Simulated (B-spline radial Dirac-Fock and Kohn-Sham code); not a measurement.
Method: ΔSCF Dirac-Fock with Breit, self-energy and vacuum polarisation, finite nucleus, configuration average. Computed with a radial B-spline solver. Electron correlation is not included.

Question: An atom or ion in its tabulated ground configuration has these computed binding energies (the last is its least bound level). Which is it?

```tsv
level	binding energy (eV)
1s	2733.1
2s	436.2
2p	384.7
```

Answer: S⁸⁺: Z = 16 with 8 electrons, [He] 2s2 2p4. The hydrogen-like estimate √(E/Ry) = 14.2 for the K level lies 1.8 below Z; the outermost level, at 384.7 eV, fixes the charge.

Question: An atom or ion in its tabulated ground configuration has these computed binding energies (the last is its least bound level). Which is it?

| level | binding energy (eV) |
| --- | --- |
| 1s | 134768.1 |
| 2p1/2 | 27582.1 |
| 2p3/2 | 22640.4 |
| 3p1/2 | 9254.1 |
| 3p3/2 | 8055.2 |
| 4p3/2 | 3890.6 |
| 4d | 3583.6 |

Answer: Bk⁵⁷⁺: Z = 97 with 40 electrons, [Kr] 4d4. The hydrogen-like estimate √(E/Ry) = 99.5 for the K level lies 2.5 above Z (screening lowers it, relativity raises it); the outermost level, at 3583.6 eV, fixes the charge.

Question: An atom or ion in its tabulated ground configuration has these computed binding energies (the last is its least bound level). Which is it?

| level | binding energy (eV) |
| --- | --- |
| 1s | 20100.2 |
| 2p1/2 | 2728.4 |
| 2p3/2 | 2623.4 |
| 3s | 607.8 |
| 3p1/2 | 513.7 |
| 4p1/2 | 127.4 |
| 4p3/2 | 124.5 |

Answer: Mo⁶⁺: Z = 42 with 36 electrons, [Ar] 3d10 4s2 4p6. The hydrogen-like estimate √(E/Ry) = 38.4 for the K level lies 3.6 below Z (screening lowers it, relativity raises it); the outermost level, at 124.5 eV, fixes the charge.

Question: An atom or ion in its tabulated ground configuration has these computed binding energies (the last is its least bound level). Which is it?

```csv
level,binding energy (eV)
2p1/2,21947.4
3s,6976.2
3p1/2,6618.1
3p3/2,5778.0
3d3/2,5217.0
3d5/2,5047.8
4f,1824.0
```

Answer: Pa⁴⁰⁺: Z = 91 with 51 electrons, [Kr] 4d10 4f5.
